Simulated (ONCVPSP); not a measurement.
# Which change was made? (Cm, ONCV)

| Property | Result |
| --- | --- |
| Element | Cm (Z = 96) |
| Generator | ONCVPSP 4.0.1 |
| Type | optimised norm-conserving Vanderbilt (ONCV) |
| Functional | PBE |
| Relativity | scalar-relativistic |
| Frozen core | [Xe] 4f14 5d10 |
| Valence charge | 18 |
| Reference configuration | 5f7 6s2 6p6 6d1 7s1.5 (charge +0.5) |
| Partial waves | 6s+7s: rc 2.60 bohr, ncon 3, nbas 7, qcut 3.6 1/bohr, 2 projectors; 6p: rc 2.45 bohr, ncon 3, nbas 7, qcut 5.8 1/bohr, 2 projectors, debl 1.1 Ha; 6d: rc 4.00 bohr, ncon 5, nbas 10, qcut 3.7 1/bohr, 2 projectors, debl 2 Ha; 5f: rc 1.15 bohr, ncon 5, nbas 10, qcut 8.4 1/bohr, 2 projectors, debl 2.3 Ha |
| Local potential | polynomial inside 0.95 bohr (lpopt 5, dvloc0 1 Ha) |
| Core correction | Teter function, fcfact 1.75, rcfact 1.3 |

Cutoffs, loose and tight: the cutoffs (Ha) at which the residual kinetic energy of the hardest occupied pseudo-wave falls to 1 and 0.1 mHa per electron. They do not see the model core or the augmentation charge, which bear on the density cutoff. Test errors are all-electron minus pseudo excitation energies from the reference, over the configurations 5f7 6s2 6p6 6d1 7s2; 5f7 6s2 6p6 6d1 7s1; 5f7 6s2 6p6 6d1 7s0; 5f7 6s2 6p6 6d0 7s2 7p1; variants that change the core or the reference have their own tests.

The base gives: outcome: generated; cutoff, loose: 304 Ha; cutoff, tight: 335 Ha; bound ghosts: s, p, d, f; GHOST(+) flags above zero: f; largest test error (meV): -17.

Question: After one change the result is: outcome: generated; cutoff, loose: 66 Ha; cutoff, tight: 276 Ha; bound ghosts: s, p; GHOST(+) flags above zero: d; largest test error (meV): -13. Which change was it?
A. s: qcut 4.5; p: qcut 7.3; d: qcut 4.6; f: qcut 10.5
B. s: qcut 4.8; p: qcut 7.8; d: qcut 4.9; f: qcut 11.2
C. s: qcut 2.4; p: qcut 3.9; d: qcut 2.5; f: qcut 5.7

Answer: B. The others give: s: qcut 2.4; p: qcut 3.9; d: qcut 2.5; f: qcut 5.7 → outcome: generated; cutoff, loose: 322 Ha; cutoff, tight: 348 Ha; bound ghosts: s, p, d, f; GHOST(+) flags above zero: f; largest test error (meV): +49 | s: qcut 4.5; p: qcut 7.3; d: qcut 4.6; f: qcut 10.5 → outcome: generated; cutoff, loose: 136 Ha; cutoff, tight: 302 Ha; bound ghosts: s, p; GHOST(+) flags above zero: d; largest test error (meV): -14.

Time and hardware: 4 timed runs behind this took 7.6 to 8 s of wall time each, on one thread (processor not recorded).
